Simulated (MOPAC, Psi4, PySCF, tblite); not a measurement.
Approach curve of the dimer CH2O ··· CH2O2 (SMILES C=O and O=CO). Monomers: optimised at B3LYP-D3(BJ) (def2-TZVP), held rigid. Orientation: a random orientation, not optimised. Only R, the distance of the centres of mass, is varied, so the lowest point isn't the relaxed dimer.

Geometry at R = 4.45 Å (first 4 atoms: monomer A):
```
9

C     -0.0058     0.0007     0.0002
O      1.1829    -0.1342    -0.0764
H     -0.6998    -0.8606    -0.0557
H     -0.4773     0.9941     0.1318
O     -3.4069    -0.0426     0.1947
C     -3.4797     1.2282    -0.2362
O     -4.3175     1.6592    -0.9742
H     -4.1482    -0.5317    -0.2001
H     -2.6535     1.8095     0.1921
```

Computed with: PM6, restricted, heats of formation (MOPAC); RKS-BP86/6-31G* = PySCF 2.14.0 with restricted BP86/6-31G*, spherical d, no counterpoise correction; GFN2-xTB (tblite); SAPT0/jun-cc-pVDZ, frozen core (Psi4).

Interaction energies in kJ/mol; the last columns give the difference from SAPT0:

```json
[
 {"R / Å": "3.83", "PM6": "5.75", "RKS-BP86/6-31G*": "23.61", "GFN2-xTB": "19.30", "SAPT0/jun-cc-pVDZ": "25.17", "PM6 − SAPT0/jun-cc-pVDZ": "-19.42", "RKS-BP86/6-31G* − SAPT0/jun-cc-pVDZ": "-1.57", "GFN2-xTB − SAPT0/jun-cc-pVDZ": "-5.87"},
 {"R / Å": "4.09", "PM6": "1.68", "RKS-BP86/6-31G*": "7.61", "GFN2-xTB": "4.72", "SAPT0/jun-cc-pVDZ": "8.63", "PM6 − SAPT0/jun-cc-pVDZ": "-6.95", "RKS-BP86/6-31G* − SAPT0/jun-cc-pVDZ": "-1.02", "GFN2-xTB − SAPT0/jun-cc-pVDZ": "-3.90"},
 {"R / Å": "4.27", "PM6": "1.09", "RKS-BP86/6-31G*": "3.13", "GFN2-xTB": "0.83", "SAPT0/jun-cc-pVDZ": "3.86", "PM6 − SAPT0/jun-cc-pVDZ": "-2.77", "RKS-BP86/6-31G* − SAPT0/jun-cc-pVDZ": "-0.73", "GFN2-xTB − SAPT0/jun-cc-pVDZ": "-3.03"},
 {"R / Å": "4.45", "PM6": "0.94", "RKS-BP86/6-31G*": "1.14", "GFN2-xTB": "-0.83", "SAPT0/jun-cc-pVDZ": "1.62", "PM6 − SAPT0/jun-cc-pVDZ": "-0.67", "RKS-BP86/6-31G* − SAPT0/jun-cc-pVDZ": "-0.47", "GFN2-xTB − SAPT0/jun-cc-pVDZ": "-2.45"},
 {"R / Å": "4.68", "PM6": "0.93", "RKS-BP86/6-31G*": "0.35", "GFN2-xTB": "-1.48", "SAPT0/jun-cc-pVDZ": "0.50", "PM6 − SAPT0/jun-cc-pVDZ": "0.44", "RKS-BP86/6-31G* − SAPT0/jun-cc-pVDZ": "-0.15", "GFN2-xTB − SAPT0/jun-cc-pVDZ": "-1.98"},
 {"R / Å": "4.85", "PM6": "0.97", "RKS-BP86/6-31G*": "0.28", "GFN2-xTB": "-1.51", "SAPT0/jun-cc-pVDZ": "0.24", "PM6 − SAPT0/jun-cc-pVDZ": "0.72", "RKS-BP86/6-31G* − SAPT0/jun-cc-pVDZ": "0.04", "GFN2-xTB − SAPT0/jun-cc-pVDZ": "-1.75"},
 {"R / Å": "5.12", "PM6": "1.01", "RKS-BP86/6-31G*": "0.41", "GFN2-xTB": "-1.27", "SAPT0/jun-cc-pVDZ": "0.22", "PM6 − SAPT0/jun-cc-pVDZ": "0.79", "RKS-BP86/6-31G* − SAPT0/jun-cc-pVDZ": "0.20", "GFN2-xTB − SAPT0/jun-cc-pVDZ": "-1.49"},
 {"R / Å": "5.48", "PM6": "0.98", "RKS-BP86/6-31G*": "0.50", "GFN2-xTB": "-0.86", "SAPT0/jun-cc-pVDZ": "0.35", "PM6 − SAPT0/jun-cc-pVDZ": "0.63", "RKS-BP86/6-31G* − SAPT0/jun-cc-pVDZ": "0.14", "GFN2-xTB − SAPT0/jun-cc-pVDZ": "-1.22"},
 {"R / Å": "5.96", "PM6": "0.86", "RKS-BP86/6-31G*": "0.39", "GFN2-xTB": "-0.44", "SAPT0/jun-cc-pVDZ": "0.48", "PM6 − SAPT0/jun-cc-pVDZ": "0.38", "RKS-BP86/6-31G* − SAPT0/jun-cc-pVDZ": "-0.09", "GFN2-xTB − SAPT0/jun-cc-pVDZ": "-0.92"},
 {"R / Å": "6.61", "PM6": "0.70", "RKS-BP86/6-31G*": "0.25", "GFN2-xTB": "-0.12", "SAPT0/jun-cc-pVDZ": "0.52", "PM6 − SAPT0/jun-cc-pVDZ": "0.18", "RKS-BP86/6-31G* − SAPT0/jun-cc-pVDZ": "-0.27", "GFN2-xTB − SAPT0/jun-cc-pVDZ": "-0.64"},
 {"R / Å": "7.65", "PM6": "0.50", "RKS-BP86/6-31G*": "0.17", "GFN2-xTB": "0.05", "SAPT0/jun-cc-pVDZ": "0.45", "PM6 − SAPT0/jun-cc-pVDZ": "0.06", "RKS-BP86/6-31G* − SAPT0/jun-cc-pVDZ": "-0.27", "GFN2-xTB − SAPT0/jun-cc-pVDZ": "-0.40"},
 {"R / Å": "8.98", "PM6": "0.34", "RKS-BP86/6-31G*": "0.13", "GFN2-xTB": "0.09", "SAPT0/jun-cc-pVDZ": "0.33", "PM6 − SAPT0/jun-cc-pVDZ": "0.01", "RKS-BP86/6-31G* − SAPT0/jun-cc-pVDZ": "-0.20", "GFN2-xTB − SAPT0/jun-cc-pVDZ": "-0.24"}
]
```

PM6 is furthest from SAPT0/jun-cc-pVDZ at 3.83 (-19.42 kJ/mol, below); its mean absolute difference over the points is 2.75 kJ/mol.

RKS-BP86/6-31G* is furthest from SAPT0/jun-cc-pVDZ at 3.83 (-1.57 kJ/mol, below); its mean absolute difference over the points is 0.43 kJ/mol.

GFN2-xTB is furthest from SAPT0/jun-cc-pVDZ at 3.83 (-5.87 kJ/mol, below); its mean absolute difference over the points is 1.99 kJ/mol.
